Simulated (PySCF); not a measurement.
PySCF input for Ga(F)3(NH3) (F3GaH3N), SMILES N.[F][Ga]([F])[F] (of its parts, which are bonded in the computed structure), neutral, multiplicity 1, IEF-PCM-PBE0/def2-SVP. Geometry optimised at r2SCAN-D4/def2-SVP. The structure was generated by enumeration; whether it is a known compound was not checked.

```python
import numpy as np
from pyscf import gto, scf, dft
from pyscf.solvent import pcm

mol = gto.M(
    atom='''
    Ga    0.00000000    0.00000000    0.19720465
    F     1.49741391    0.86453232    0.50044521
    F     0.00000001   -1.72906464    0.50044524
    F    -1.49741389    0.86453232    0.50044526
    N    -0.00000003    0.00000000   -1.85565961
    H    -0.83020704    0.47932023   -2.21191609
    H    -0.00000004   -0.95864047   -2.21191611
    H     0.83020697    0.47932024   -2.21191612
    ''',
    basis='def2-SVP',
    charge=0,
    spin=0,
    max_memory=1600,
    verbose=3,
)
mf = dft.RKS(mol, xc='pbe0').density_fit(auxbasis='def2-universal-jkfit')
mf.grids.level = 3
mf.conv_tol = 1e-9
mf.max_cycle = 100
mf.kernel()
res = {}
for name, eps in {'water': 78.355, 'acetone': 20.493, 'diethylether': 4.24}.items():
    s = mf.PCM()
    s.with_solvent.method, s.with_solvent.eps, s.with_solvent.lebedev_order = 'IEF-PCM', eps, 29
    s.kernel(mf.make_rdm1())
    res[name] = (s.e_tot, eps, s.dip_moment(), s.mo_energy, s.converged)
    print(f'{name}: electrostatic solvation free energy {(s.e_tot - mf.e_tot) * 627.509474:.3f} kcal/mol')
```

Output:

```
converged SCF energy = -2279.98618484471

WARN: PCM is an experimental feature. It is still in testing.
Features and APIs may be changed in the future.

converged SCF energy = -2280.017198937
Dipole moment(X, Y, Z, Debye): -0.00000, -0.00029, -7.46717
water: electrostatic solvation free energy -19.462 kcal/mol

WARN: PCM is an experimental feature. It is still in testing.
Features and APIs may be changed in the future.

converged SCF energy = -2280.01565407326
Dipole moment(X, Y, Z, Debye): -0.00000, -0.00031, -7.41978
acetone: electrostatic solvation free energy -18.492 kcal/mol

WARN: PCM is an experimental feature. It is still in testing.
Features and APIs may be changed in the future.

converged SCF energy = -2280.00828926762
Dipole moment(X, Y, Z, Debye): -0.00000, -0.00030, -7.19561
diethylether: electrostatic solvation free energy -13.871 kcal/mol
```

Self-consistency was reached.
